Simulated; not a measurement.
1s eigenvalue (eV) across the periodic table, ions of charge +3 in their NIST ground configurations, period by period with the f blocks last; some elements are not shown. Calculated with a radial shooting solver on a logarithmic mesh with Libxc functionals: scalar-relativistic Kohn-Sham, r2SCAN, spin-polarised, spherical densities, finite nucleus; open shells are filled with parallel spins first (spin-orbit coupling, left out, can overturn this in heavy ions); meta-GGA in the generalised Kohn-Sham scheme; Fermi nuclear charge, rms radius of each element as measured or else 0.836 A^(1/3) + 0.57 fm.

B -234.41  C -335.93  N -455.49  O -592.97  F -748.67  Ne -922.79
Mg -1327.2  Al -1556.8  Si -1834.8  P -2136.3  S -2462.7  Cl -2812.5  Ar -3185.8
K -3583.2  Ca -4004.1  Sc -4448.8  Ti -4922.4  V -5420.3  Cr -5942.4  Mn -6489.1  Fe -7060.2  Co -7657.1  Ni -8278.7  Cu -8925.3  Zn -9596.9  Ga -10294  Ge -11027  As -11787  Se -12576  Br -13392  Kr -14236
Rb -15107  Sr -16007  Zr -17894  Nb -18882  Mo -19899  Tc -20944  Ru -22018  Rh -23122  Pd -24256  Ag -25419  Cd -26612  In -27836  Sn -29097  Sb -30390  Te -31716  I -33075  Xe -34465
Cs -35889  Ba -37347  Lu -63339  Hf -65382  Ta -67466  W -69592  Re -71761  Os -73973  Ir -76230  Pt -78532  Au -80880  Hg -83274  Tl -85716  Pb -88211  Bi -90756  Po -93353  At -96003  Rn -98701
Fr -101460  Ra -104270  Lr -153930  Rf -157840  Db -161820  Sg -165900  Bh -170070  Hs -174330
La -38837  Ce -40357  Pr -41910  Nd -43498  Pm -45119  Sm -46776  Eu -48467  Gd -50195  Tb -51960  Dy -53761  Ho -55600  Er -57477  Tm -59392  Yb -61346
Ac -107140  Th -110050  Pa -113040  U -116070  Np -119180  Pu -122340  Am -125570  Cm -128870  Bk -132230  Cf -135660  Es -139170  Fm -142740  Md -146400  No -150130

Cost: 102 timed runs behind this took 0.07 to 3.5 s of wall time each (median 0.17 s), on one thread (processor not recorded).
